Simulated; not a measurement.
The numbers below are computed, except where a source is named.
Mt, 109 electrons, occupied as [Rn] 5f14 6d7 7s2 (a chosen configuration; the ground configuration is not known). Level of theory: Dirac Kohn-Sham, revPBE, spin-unpolarised, spherical densities, point nucleus; open shells are shared between the two j in proportion to 2j + 1 (a radial shooting solver on a logarithmic mesh with Libxc functionals).

Spin-orbit splittings of the eigenvalues, e(l+1/2) - e(l-1/2), with zeta = 2 splitting/(2l+1) and mean radii in bohr:

| shell | occ. | splitting (eV) | zeta (eV) | <r> j=l-1/2 | <r> j=l+1/2 |
|---|---|---|---|---|---|
| 2p | 6 | 9337 | 6225 | 0.03314 | 0.04606 |
| 3p | 6 | 2245 | 1496 | 0.1037 | 0.1268 |
| 3d | 10 | 394.6 | 157.8 | 0.1082 | 0.1145 |
| 4p | 6 | 632.3 | 421.5 | 0.2362 | 0.2786 |
| 4d | 10 | 104.5 | 41.79 | 0.2704 | 0.2818 |
| 4f | 14 | 30.37 | 8.677 | 0.2616 | 0.2669 |
| 5p | 6 | 176.5 | 117.6 | 0.4882 | 0.5732 |
| 5d | 10 | 25.21 | 10.09 | 0.6110 | 0.6373 |
| 5f | 14 | 4.907 | 1.402 | 0.7681 | 0.7877 |
| 6p | 6 | 33.60 | 22.40 | 1.080 | 1.329 |
| 6d | 7 | 2.201 | 0.8804 | 1.888 | 2.074 |

Cost: the calculation behind this took 0.25 s of wall time on one thread (processor not recorded).
